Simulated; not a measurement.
Consider the redistribution: `SC[SiH2][SeH]` + `B[Si]1(O)CN1` → `B[SiH2]CS` + `O[Si]1([SeH])CN1`.

Computed with an electronic-structure code on PBE0-D4/def2-TZVP structures; ΔE is electronic, products minus reactants. CCSD(T)/CBS is the MP2 limit (def2-TZVPP, def2-QZVPP) plus CCSD(T) − MP2 in def2-TZVPP, frozen cores. DFT in def2-TZVPP. For Se outer-core shells are correlated without core-valence functions, which leaves a few kJ/mol of doubt a bond. Scalar relativity is left out up to krypton. Each species was taken in one conformer, which may not be the lowest.

`SC[SiH2][SeH]`:

```xyz
10

S    -0.934    1.723   -0.568
C     0.147    0.306   -0.866
Si    0.683   -0.480    0.755
Se   -1.057   -0.889    2.163
H    -0.838    2.267   -1.792
H     1.063    0.628   -1.371
H    -0.347   -0.440   -1.493
H     1.416   -1.731    0.428
H     1.558    0.446    1.514
H    -1.692   -1.830    1.230
```

`B[Si]1(O)CN1`:

```xyz
11

B     1.515    1.317   -0.647
Si    0.050    0.338    0.253
O    -0.107    0.772    1.832
C    -0.403   -1.377   -0.278
N    -1.286   -0.237   -0.656
H     1.494    1.433   -1.835
H     2.468    1.709   -0.045
H    -0.742    0.297    2.371
H     0.025   -1.923   -1.115
H    -0.755   -2.038    0.518
H    -2.260   -0.293   -0.399
```

`B[SiH2]CS`:

Cartesian coordinates in Å:
```
B -1.200 -1.820 0.470
Si -0.062 -0.576 -0.622
C 0.426 0.996 0.300
S 1.449 2.052 -0.749
H -1.535 -1.588 1.595
H -1.572 -2.850 -0.011
H 1.174 -1.298 -1.045
H -0.805 -0.205 -1.862
H -0.486 1.520 0.597
H 0.970 0.712 1.205
H 1.641 3.057 0.122
```

`O[Si]1([SeH])CN1`:

Cartesian coordinates in Å:
```
O 0.602 -0.821 1.754
Si -0.054 -0.402 0.316
Se -1.751 -1.835 -0.102
C 1.003 0.502 -0.847
N -0.225 1.171 -0.254
H 0.000 -1.106 2.445
H -2.367 -0.875 -1.026
H 1.967 0.846 -0.470
H 0.985 0.414 -1.931
H -0.159 2.106 0.114
```

```csv
level,ΔE (eV)
PBE0-D4,0.03
CCSD/def2-TZVPP,-0.01
MP2/def2-QZVPP,0.02
SCS-MP2/def2-QZVPP,0.01
```

Q: What does CCSD(T)/CBS give? (An estimate is asked.)

A: Computed: +0.02 eV. The listed levels differ from it by 0.01, -0.03, 0.00, -0.01 eV.

Largest T1 diagnostic among the species: 0.014.

In def2-TZVPP, CCSD(T) changes the Hartree–Fock value by +0.04 eV (the triples alone add +0.01 eV) and MP2 changes it by +0.04 eV. From PBE to PBE0 (25 % exact exchange), in def2-TZVPP and without D4, ΔE moves by −0.04 eV.

CCSD(T)/CBS has its own doubt, a few kJ/mol and more with outer-core shells, so smaller differences from it don't rank the levels.

Wall times of runs on species here (10 to 11 atoms): PBE0-D4/def2-TZVPP single point (4 runs), 2.2 to 6 s each; MP2/def2-QZVPP single point (4 runs), 19 to 37 s each; PBE0-D4/def2-TZVP relaxation (4 runs), 41 to 78 s each; PBE0-D4/def2-TZVP vibrational analysis (3 runs), 2.2 to 3.8 min each; CCSD(T)/def2-TZVPP single point (4 runs), 2.1 to 10 min each. They ran on 2 to 4 threads of Arm Neoverse V1 or Arm Neoverse V2 (where recorded). Some hosts were shared, so the times are rough. The program was a development build.
